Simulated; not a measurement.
Consider the redistribution: `CB(C)N[SiH3]` + `[CH3][InH2]` → `[SiH3][InH2]` + `CNB(C)C`.

Computed with an electronic-structure code on PBE0-D4/def2-TZVP structures; ΔE is electronic, products minus reactants. CCSD(T)/CBS is the MP2 limit (def2-TZVPP, def2-QZVPP) plus CCSD(T) − MP2 in def2-TZVPP, frozen cores. Functionals use def2-TZVPP. HSE06 is defined as in plane-wave codes. def2 core potentials past Kr. For In outer-core shells are correlated without core-valence functions, which leaves a few kJ/mol of doubt a bond. One conformer a species, not always the lowest.

```tsv
level	ΔE (kJ/mol)	difference from CCSD(T)/CBS
PBE-D4	48.2	-21.9
B97M-V	63.6	-6.5
r2SCANh-D4	63.0	-7.1
HSE06-D4	52.6	-17.5
CAM-B3LYP-D4	65.8	-4.3
B2PLYP	67.2	-2.9
BLYP	55.2	-14.9
r2SCAN	62.3	-7.8
r2SCANh	62.4	-7.7
r2SCAN0	62.6	-7.5
RPA@PBE/def2-TZVPP	66.3	-3.8
CCSD/def2-SVP	42.7	-27.4
HF/def2-QZVPP	72.4	2.3
MP2/def2-QZVPP	80.5	10.4
SCS-MP2/def2-QZVPP	78.1	8.0
MP2/CBS(def2)	80.5	10.4
CCSD(T)/CBS	70.1	0
```

Largest T1 diagnostic among the species: 0.014.

At CCSD(T), def2-SVP lies −28.0 kJ/mol from the extrapolated value and def2-TZVPP −1.2 kJ/mol. From BLYP to BHLYP (50 % exact exchange), in def2-TZVPP and without D4, ΔE moves by +9.6 kJ/mol. The D4 term adds +3.8 kJ/mol with B3LYP and +1.9 kJ/mol with PBE0; it sums over pairs of atoms, weighted by their polarisabilities, and B3LYP, whose exchange is more repulsive, gets the larger term.

B3LYP here is the variant with VWN-RPA as its local correlation; programs differ in this.

CCSD(T)/CBS has its own doubt, a few kJ/mol and more with outer-core shells, so smaller differences from it don't rank the levels.

Wall-clock times of runs on species here (7 to 15 atoms): PBE-D4/def2-TZVPP single point (4 runs), 1.3 to 4.1 s each; B3LYP-D4/def2-TZVPP single point (4 runs), 2.1 to 9 s each; PBE0-D4/def2-TZVP relaxation (4 runs), 11 to 67 s each; CCSD(T)/def2-TZVPP single point (4 runs), 17 s to 15 min each. They ran on 2 to 4 threads of Arm Neoverse V2 (where recorded). Some hosts were shared, so the times are rough. The program was a development build.
